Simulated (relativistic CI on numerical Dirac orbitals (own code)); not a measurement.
# Sensitivity of the levels of Mt18+ to α and to the nuclear radius

These numbers are calculated, not measured: Dirac-Coulomb-Breit CI, KLI orbitals optimised for each configuration, derivatives by finite differences, unscaled Slater integrals, QED left out (own radial code, finite nucleus).

Configurations in the expansion (outside the closed core [Xe] 4f14 5d10 6p6): 5f5.6s2, 5f4.6s2.7s, 5f3.6s2.7s2, 5f4.6s.7s2, 5f5.7s2. Levels of other configurations are missing.

With x = (α/α₀)² − 1 an excitation energy changes as ω = ω₀ + qx; K = 2q/ω₀ is the relative enhancement. Terms are leading LS components, so labels can repeat. The field-shift factor is F = δν/δ⟨r²⟩ for the transition from the lowest level.

Lowest level 5f5.6s2 4G°_5/2.

```
           Level  ω₀ (cm⁻¹)  q (cm⁻¹)     K  F (GHz/fm²)
 5f5.6s2 6H°_7/2    33575.2     41550  2.47         21.3
 5f5.6s2 6H°_5/2    39304.4     38690  1.97         21.1
 5f5.6s2 6F°_3/2    42130.4     39440  1.87         21.9
 5f5.6s2 6F°_1/2    47282.4     43390  1.84         24.2
 5f5.6s2 6H°_9/2    51315.1     49940  1.95         27.4
5f5.6s2 2L°_15/2    55026.5     36920  1.34         23.1
5f5.6s2 6H°_11/2    58472.4     45790  1.57           27
 5f5.6s2 6F°_7/2    60980.5     53250  1.75         30.2
5f5.6s2 4I°_13/2    61774.8     43490  1.41         26.7
 5f5.6s2 6F°_9/2    71143.0     52000  1.46         31.4
 5f5.6s2 6F°_5/2    78310.9     54800   1.4         33.6
5f5.6s2 4G°_11/2    81537.7     56390  1.38         34.7
 5f5.6s2 4I°_9/2    85878.4     71400  1.66         41.2
 5f5.6s2 6H°_5/2    86037.5     73800  1.72         42.1
 5f5.6s2 4F°_3/2    88874.8     68230  1.54         40.5
5f5.6s2 4M°_15/2    89788.4     80760   1.8         45.4
5f5.6s2 4K°_11/2    90487.4     77260  1.71         44.2
 5f5.6s2 4F°_3/2    90545.5     56710  1.25         36.3
5f5.6s2 6H°_13/2    92470.6     82200  1.78         46.4
 5f5.6s2 2P°_1/2    94227.0     72660  1.54           43
 5f5.6s2 4H°_7/2    96935.7     68660  1.42         41.9
5f5.6s2 4M°_17/2    97987.3     77480  1.58         45.5
 5f5.6s2 4G°_7/2   100978.1     78080  1.55         46.2
```

At this charge energies of transitions that change n are usually good to better than 1 %, and those within a shell (Δn = 0) to a few per cent. Terms inside the open d or f shell come out 10 to 20 % too wide with unscaled integrals.
